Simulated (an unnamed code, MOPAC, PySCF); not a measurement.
Complex: PH3 (SMILES P) (first 4 atoms) with HI (SMILES I); geometry from B3LYP-D3(BJ)/def2-TZVP, rigid monomers moved along the line of their centres of mass till P1···H6 is 4.65 Å.
(charge 0, multiplicity 1):
```xyz
6

P     -0.4959    -0.5533     0.4139
H     -1.8481    -0.6696     0.0101
H     -0.1615     0.3996    -0.5789
H     -0.0545    -1.6663    -0.3421
I      1.0644     0.2301     6.4419
H      0.6636     0.0258     4.8745
```

Interaction energies are E(AB) − E(A) − E(B) at the monomers' geometry in the complex; basis-set methods are counterpoise corrected. Rows marked so take none.

Correlated levels freeze the cores. Filled d and f shells under p-block atoms count as core. CBS(a, b) extrapolates the correlation energy as X⁻³ and adds the Hartree–Fock energy of set b. Rows in 3-21G carry no dispersion term and start afresh at each structure; the Pople sets are all-electron and without relativity. The state reached by AM1, PM7 isn't checked; PM7 holds dispersion and hydrogen-bond terms.

Programs: unnamed code (Gaussian basis) for Hartree–Fock, density functionals and correlated methods; MOPAC for AM1, PM7 (differences of heats of formation); PySCF for 3-21G rows, the dispersion terms.  In def2 rows elements past Kr take small-core potentials, without spin–orbit coupling.

```
level                                                     interaction energy (meV)
--------------------------------------------------------  ------------------------
AM1                                                                          -25.4
PM7                                                                          -30.1
HF/3-21G (no counterpoise)                                                   -20.0
HF/def2-QZVPPD                                                               -15.2
PBE-D4/def2-TZVPPD                                                           -19.1
PBE0/def2-TZVPPD                                                             -16.2
SCS-MP2/def2-TZVPPD                                                          -18.0
SCS-MP2/def2-QZVPPD                                                              …
MP2/CBS(def2-TZVPPD, def2-QZVPPD) + ΔCCSD(T)/def2-TZVPPD                     -19.3
```

**Question.** Complete the blanks.

**Answer.** 
- SCS-MP2/def2-QZVPPD, interaction energy (meV): -18.5

The unnamed code is a quantum-chemistry and plane-wave program.
